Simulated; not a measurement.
Li II, configuration 2p2 (not the ground configuration). All-electron calculation, non-relativistic Kohn-Sham, BP86, spin-polarised, spherical densities, point nucleus; open shells are filled with parallel spins first. Program: a radial shooting solver on a logarithmic mesh with Libxc functionals.

Normalised radial functions P(r) = r R(r), r in bohr:

```
   r/bohr * 1s up (the largest magnitude, 1.24, reaches the edge; | marks zero)
  0.02691 |          *
  0.03261 |            *
  0.03951 |              *
  0.04788 |                 *
  0.05801 |                    *
  0.06973 |                        *
  0.08449 |                            *
   0.1024 |                                *
    0.124 |                                    *
   0.1491 |                                         *
   0.1807 |                                             *
   0.2189 |                                                 *
   0.2652 |                                                    *
   0.3214 |                                                      *
   0.3863 |                                                      *
   0.4681 |                                                    *
   0.5672 |                                               *
   0.6872 |                                        *
    0.826 |                                *
    1.001 |                        *
    1.213 |               *
    1.469 |        *
     1.78 |    *
     2.14 | *
    2.593 |*
    3.142 *
    3.807 *
    4.576 *
    5.545 *
    6.719 *
```

1s up (empty): eigenvalue -96.941 eV, 0 radial nodes, <r> = 0.524 bohr, 90 % of the charge inside 0.930 bohr.

Cost: the calculation behind this needed 0.05 s on one thread (processor not recorded).
